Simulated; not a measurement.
Reactions of CH5NSi (`N=C[SiH3]`).

Computed with an electronic-structure code on PBE0-D4/def2-TZVP structures; ΔE is electronic, products minus reactants. CCSD(T)/CBS adds triple-zeta CCSD(T) − MP2 to the extrapolated MP2 energy (def2 sets, frozen cores). This one scheme is used for every species. For Br, Se outer-core shells are correlated without core-valence functions, which leaves a few kJ/mol of doubt a bond. Scalar relativity is left out up to krypton. One conformer a species, not always the lowest.

| reaction | MP2/CBS(def2) (kcal/mol) | CCSD(T)/CBS(def2) (kcal/mol) |
| --- | --- | --- |
| `N=C[SiH3]` + `C=C=C(O)Cl` → `C=C=C(Cl)O[SiH3]` + `C=N` | -24.8 | -23.6 |
| `N=C[SiH3]` + `C=C(S)Cl` → `C=C(Cl)S[SiH3]` + `C=N` | -18.2 | -16.7 |
| `N=C[SiH3]` + `OCF` → `FCO[SiH3]` + `C=N` | -23.5 | -22.7 |
| `N=C[SiH3]` + `[SiH3]OCS` → `[SiH3]OCS[SiH3]` + `C=N` | -18.1 | -16.9 |
| `N=C[SiH3]` + `ClB[SeH]` → `[SiH3][Se]BCl` + `C=N` | -19.0 | -17.4 |
| `N=C[SiH3]` + `N=C(N)O` → `N=C(N)O[SiH3]` + `C=N` | -23.4 | -22.7 |
| `N=C[SiH3]` + HBr → `N=CBr` + SiH₄ | 4.6 | 5.6 |
| `N=C[SiH3]` + CH₃OH → `COC=N` + SiH₄ | -6.8 | -6.2 |

Largest T1 diagnostic: 0.014, for `COC=N`.

Wall times of runs on species here (2 to 13 atoms): PBE0-D4/def2-TZVP relaxation (19 runs), 2 s to 2.2 min each; PBE0-D4/def2-TZVP vibrational analysis (17 runs), 3.5 s to 3 min each. They ran on 2 to 4 threads of various AMD EPYC, Arm Neoverse and Intel Xeon processors (where recorded). Some hosts were shared, so the times are rough. The program was a development build.
